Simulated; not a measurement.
Neutral darmstadtium, configuration [Rn] 5f14 6d9 7s1 (a chosen configuration; the ground configuration is not known). Calculated with a radial shooting solver on a logarithmic mesh with Libxc functionals: Dirac Kohn-Sham, Wu-Cohen GGA, spin-unpolarised, spherical densities, point nucleus; open shells fill j = l - 1/2 first.

Normalised radial functions P(r) = r R(r) (large component), r in bohr:

```
   r/bohr * 5f7/2, o 7s1/2 (the largest magnitude, 1.25, reaches the edge; | marks zero, & curves that meet)
0.0005377                             *o
0.0007346                             *o
 0.001004                             *o
 0.001371                             *o
 0.001873                             *o
 0.002559                             *o
 0.003496                             *o
 0.004776                             *o
 0.006524                             *o
 0.008913                             &
  0.01218                             &
  0.01664                            o*
  0.02273                           o *
  0.03105                           o *
  0.04242                             o*
  0.05795                             |o *
  0.07917                             |  o  *
   0.1082                             |o        *
   0.1478                           o |              *
   0.2019                          o  |              *
   0.2758                             |o    *
   0.3767                   *         |    o
   0.5147     *                       |o
   0.7031  *                   o      |
   0.9606         *              o    |
    1.312                   *         |    o
    1.793                         *   |             o
    2.449                            *|              o
    3.346                             *          o
    4.571                             *    o
    6.245                             * o
    8.532                             &
```

5f7/2: eigenvalue -52.217 eV, 1 radial node at r = 0.314 bohr, <r> = 0.764 bohr, 90 % of the charge inside 1.16 bohr. 7s1/2: eigenvalue -8.167 eV, 6 radial nodes at r = 0.0105, 0.0461, 0.120, 0.260, 0.529, 1.16 bohr, <r> = 2.63 bohr, 90 % of the charge inside 3.88 bohr.

Cost: the calculation behind this took 0.25 s (wall time) on one thread (processor not recorded).
